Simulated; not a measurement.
One start relaxed at several levels (unnamed code in def2-TZVP with def2 ECPs; PBE unrestricted, r2SCAN unrestricted, B3LYP (VWN5) unrestricted, PBE0 unrestricted): TaCl5, multiplicity 1.

```xyz
6

Ta     0.0100    -0.0050     0.0038
Cl     1.6079    -0.5722     1.6024
Cl    -1.6331     0.5789    -1.6148
Cl     0.2619     2.1611     0.5312
Cl     1.2516    -0.8941    -1.6311
Cl    -1.4984    -1.2687     1.1085
```
Charge 0, spin multiplicity 1.

Bonds are judged by distance (1.2 times the sum of covalent radii, 1.32 for bridging hydrogen, 1.5 where pieces are held stiffly; atoms across a flat four-ring of two O, N, S or halogen bridges, and doubly bridged s-block atoms, are not joined).

```tsv
level	first stationary point	lowering from it (kcal/mol)	final structure	point group	Cl–Ta bonds (Å)	lowest mode (cm⁻¹)	rough cost (core-s, shared machine)
PBE	minimum	0.0	same bonds, trigonal bipyramidal	D3h	2.292 to 2.340	60	400
r2SCAN	minimum	0.0	same bonds, trigonal bipyramidal	D3h	2.283 to 2.331	62	800
B3LYP (VWN5)	minimum	0.0	same bonds, trigonal bipyramidal	D3h	2.295 to 2.343	61	1000
PBE0	minimum	0.0	same bonds, trigonal bipyramidal	D3h	2.275 to 2.321	61	1000
```

No other multiplicity that converged ends lower. At the end point <S²> = 0.00. Spin–orbit coupling is left out, which matters for heavy atoms.
